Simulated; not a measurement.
Species: Bk11+. Configuration: [Hg] 5f4 6p2 (the NIST ground configuration).

Method: Dirac Kohn-Sham, PBE, spin-unpolarised, spherical densities, point nucleus; open shells are shared between the two j in proportion to 2j + 1; computed with a radial shooting solver on a logarithmic mesh with Libxc functionals.

Energy parts (hartree):
part                       energy
total                 -32196.9835
kinetic                40843.9813
electron-nucleus      -83840.9569
Hartree                11322.1059
exchange-correlation    -522.1137

Orbitals (lengths in bohr, moments of r in powers of bohr):
| orbital | occ. | eigenvalue (hartree) | <r> |
|---|---|---|---|
| 1s1/2 | 2 | -4858.089 | 0.01257 |
| 2s1/2 | 2 | -931.4183 | 0.05193 |
| 2p1/2 | 2 | -899.4225 | 0.04175 |
| 2p3/2 | 4 | -715.5851 | 0.05271 |
| 3s1/2 | 2 | -244.0965 | 0.1356 |
| 3p1/2 | 2 | -229.6366 | 0.1270 |
| 3p3/2 | 4 | -186.6790 | 0.1467 |
| 3d3/2 | 4 | -164.4421 | 0.1260 |
| 3d5/2 | 6 | -156.0154 | 0.1317 |
| 4s1/2 | 2 | -69.04623 | 0.2932 |
| 4p1/2 | 2 | -62.44668 | 0.2908 |
| 4p3/2 | 4 | -50.93678 | 0.3286 |
| 4d3/2 | 4 | -40.63977 | 0.3231 |
| 4d5/2 | 6 | -38.56585 | 0.3341 |
| 4f5/2 | 6 | -25.01167 | 0.3184 |
| 4f7/2 | 8 | -24.44646 | 0.3237 |
| 5s1/2 | 2 | -20.76632 | 0.5985 |
| 5p1/2 | 2 | -18.09407 | 0.6179 |
| 5p3/2 | 4 | -15.14770 | 0.6941 |
| 5d3/2 | 4 | -11.22652 | 0.7547 |
| 5d5/2 | 6 | -10.77157 | 0.7787 |
| 6s1/2 | 2 | -7.86072 | 1.195 |
| 6p1/2 | 0.666667 | -6.91316 | 1.271 |
| 5f5/2 | 1.71429 | -6.33949 | 0.9546 |
| 5f7/2 | 2.28571 | -6.25735 | 0.9681 |
| 6p3/2 | 1.33333 | -6.17229 | 1.407 |

The highest occupied level is 6p3/2 at -167.96 eV. For comparison, the ionisation energy in NIST's Atomic Spectra Database is 195 eV (theoretical). In exact Kohn-Sham theory the highest level is minus the ionisation energy, but local and semilocal functionals leave it too shallow, through self-interaction and a potential that decays too fast; potentials with the right tail come closer. The density falls to 0.001 e/bohr^3 at r = 2.57 bohr. Summed over all electrons, <r^2> = 26.26 bohr^2, which gives a Langevin (diamagnetic) susceptibility term of -20.8 x 10^-6 cm^3/mol.

Beside tabulated values, note that spin-unpolarised runs miss the spin-polarisation part of the exchange energy of open shells.

Timing: the calculation behind this needed 0.2 s of wall time on one thread (processor not recorded).
